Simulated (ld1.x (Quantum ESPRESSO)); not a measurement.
## Transferability test, RRKJ potential for molybdenum (Mo)

- Element: Mo (Z = 42)
- Generator: ld1.x (Quantum ESPRESSO) 7.5
- Type: norm-conserving RRKJ (Kleinman–Bylander form)
- Functional: LDA (PZ)
- Relativity: scalar-relativistic
- Frozen core: [Ar] 3d10
- Valence charge: 14
- Reference configuration: 4s2 4p6 4d5 5s1 5p0
- Partial waves: 4p (bound): rc 1.45 bohr; 4d (bound): rc 1.50 bohr; 4f channel at 0.45 Ry: rc 1.45 bohr; 4s (bound): rc 1.85 bohr
- Local potential: the s channel
- Core correction: a·sin(br)/r model core, default radius (core density twice the valence density)

Occupied shells without a wave of their own: 5s. They enter only through the test configuration that unscreens the potential, and ld1.x also counts them in the model core charge.

Energies are relative to the spin-unpolarised reference configuration 4s2 4p6 4d5 5s1 5p0; without spin polarisation the order of configurations can differ from experiment. Spin-polarised rows fill each open shell by Hund’s rule, majority spin first.

ld1.x takes every shell without a wave as core, so the model core holds the 5s electrons as well and exchange and correlation see them twice. This cancels in the reference configuration, but the file is broken for other ones, and its errors say nothing about a proper core correction.

```
               valence configuration  charge  ΔE all-electron (eV)  error AE − PS (meV)
                 4s2 4p6 4d5 5s0 5p0      +1                 7.186                -1861
                 4s2 4p6 4d4 5s0 5p0      +2                22.889                -2801
                 4s2 4p6 4d3 5s0 5p0      +3                49.850                -3858
                 4s1 4p6 4d5 5s1 5p0      +1                70.306                  -60
                 4s2 4p6 4d5 5s0 5p1       0                 3.245                -1317
                 4s2 4p6 4d2 5s0 5p0      +4                89.547                -4984
               4s2 4p6 4d5 5s0.5 5p0    +0.5                 2.864                 -798
4s2 4p6 4d5 5s1 5p0 (spin-polarised)       0                -3.924                  -62
4s2 4p6 4d5 5s0 5p0 (spin-polarised)      +1                 3.795                -1900
```

Levels in the configuration 4s2 4p6 4d5 5s0.5 5p0:

```tsv
level	all-electron (eV)	pseudo (eV)
4s	-67.689	-68.227
4p	-41.870	-42.351
4d	-7.163	-7.560
5s	-7.161	-9.005
```

These tests converged, but a pseudo level misses the all-electron one widely, so the file describes the atom poorly there or has found another state: 4s2 4p6 4d5 5s0 5p0: empty 5s by 2.4 eV; 4s2 4p6 4d4 5s0 5p0: empty 5s by 3.4 eV (a node warning on the way); 4s2 4p6 4d3 5s0 5p0: empty 5s by 4.6 eV; 4s1 4p6 4d5 5s1 5p0: 5s by 2.4 eV; 4s2 4p6 4d2 5s0 5p0: empty 5s by 5.9 eV; 4s2 4p6 4d5 5s0.5 5p0: 5s by 1.8 eV.

Note: ghost state, extra bound levels that the all-electron valence spectrum of the same l lacks: f at -135.9 eV. A true bound ghost makes a file unfit for plane-wave use. The potential misses its own reference levels by up to 1.4 eV, so it is not fit for use.

Cost: the run behind this took 1.7 s (wall time) on one thread (processor not recorded).
